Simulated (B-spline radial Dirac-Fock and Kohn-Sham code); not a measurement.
# Auger parameter of astatine: the M5 level and its strongest M5-NN line

Method: multi-electron Dirac-Fock with separately optimised hole states, Breit and Lamb-shift corrections added in first order. Computed with an atomic code on a B-spline grid. The modified Auger parameter α′ is the binding energy plus the kinetic energy of the Auger electron; it does not depend on the energy zero. For free ions it tends to fall with charge, since less charge screens the final holes.

```
          species           configuration  binding 3d5/2 (eV)  Auger line  kinetic (eV)  α′ (eV)
              At⁻  [Xe] 4f14 5d10 6s2 6p6              2781.1    N6N7 J=6        2343.2   5124.3
               At  [Xe] 4f14 5d10 6s2 6p5              2789.7    N6N7 J=6        2333.1   5122.8
              At⁺  [Xe] 4f14 5d10 6s2 6p4              2799.5    N6N7 J=6        2322.0   5121.5
             At²⁺  [Xe] 4f14 5d10 6s2 6p3              2810.4    N6N7 J=6        2310.0   5120.5
             At³⁺  [Xe] 4f14 5d10 6s2 6p2              2822.2    N6N7 J=6        2297.3   5119.6
             At⁴⁺  [Xe] 4f14 5d10 6s2 6p1              2834.8    N6N7 J=6        2284.0   5118.8
             At⁵⁺      [Xe] 4f14 5d10 6s2              2848.2    N6N7 J=6        2269.9   5118.1
At⁵⁺ (Watson 3 Å)      [Xe] 4f14 5d10 6s2              2824.2    N6N7 J=6        2293.9   5118.1
             At⁶⁺      [Xe] 4f14 5d10 6s1              2863.8    N6N7 J=6        2253.8   5117.5
             At⁷⁺          [Xe] 4f14 5d10              2880.0    N6N7 J=6        2237.1   5117.1
At⁷⁺ (Watson 3 Å)          [Xe] 4f14 5d10              2846.4    N6N7 J=6        2270.7   5117.1
```

Timing: 3 of the runs behind this needed 58 to 90 s of wall time each, on one thread of Arm Neoverse V1 or Intel Xeon Platinum 8259CL (Skylake/Cascade Lake). The hosts were shared with other jobs.
